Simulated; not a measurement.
Input (CCSD(T)/def2-SVP):

Input:
```yaml
crystal:
  periodic: [false, false, false]
  atoms:
    - {symbol: C, position_ang: [-0.99068060, 0.19143410, -0.16200049]}
    - {symbol: S, position_ang: [0.56573450, -0.10931967, 0.09251142]}
    - {symbol: H, position_ang: [-1.32804142, 1.00501434, -0.80207335]}
    - {symbol: H, position_ang: [-1.77962703, -0.40450423, 0.29389360]}
basis:
  gaussian:
    orbitals: def2-SVP
magnetization: {spin_polarized: false}
correlation: {method: ccsd_t, electrons: outside_noble_gas}
```

Output:

```
Functional definition: HF
integrals: 0.01 GiB planned
412 factors; integrals over basis functions are off by at most 1.3e-3 eV
mean field: 0.07 GiB planned
mean field evaluation 1: about -11873.6508 eV, gradient 1.2e1 eV
mean field evaluation 2: about -11873.6531 eV, gradient 1.2e1 eV
mean field evaluation 4: about -11874.1603 eV, gradient 2.2e0 eV
mean field evaluation 8: about -11874.1747 eV, gradient 2.5e-4 eV
mean field evaluation 16: about -11874.1743 eV, gradient 2.3e-1 eV
mean field -11874.17467455 eV, -436.3678706850 hartree, gradient 1.1e-6 eV, S^2 0.000000; 0 other end points of the search recorded, 0 dependent functions left out; unrestricted orbitals would lower it
6 core orbitals not correlated
reference -11874.17467455 eV, -436.3678706850 hartree; 6, 6 occupied and 30, 30 virtual orbitals, 412 factors
second order -7.18142750 eV of doubles, -0.00000000 eV of singles
coupled cluster: 0.06 GiB planned
cycle   1  -7.56768002 eV  change   -3.9e-1 eV  update   7.7e-2
cycle   2  -7.83135258 eV  change   -2.6e-1 eV  update   2.7e-2
cycle   3  -7.89832734 eV  change   -6.7e-2 eV  update   1.4e-2
cycle   4  -7.89605419 eV  change    2.3e-3 eV  update   4.3e-3
cycle   5  -7.89693342 eV  change   -8.8e-4 eV  update   1.5e-3
cycle   6  -7.89655821 eV  change    3.8e-4 eV  update   3.4e-4
cycle   7  -7.89661406 eV  change   -5.6e-5 eV  update   9.1e-5
cycle   8  -7.89660530 eV  change    8.8e-6 eV  update   2.9e-5
cycle   9  -7.89659748 eV  change    7.8e-6 eV  update   6.6e-6
coupled cluster: 0.06 GiB planned
perturbative correction -0.29918465 eV, -0.0109948332 hartree
Total energy: -11882.37045668 eV, -436.6690601232 hartree
```
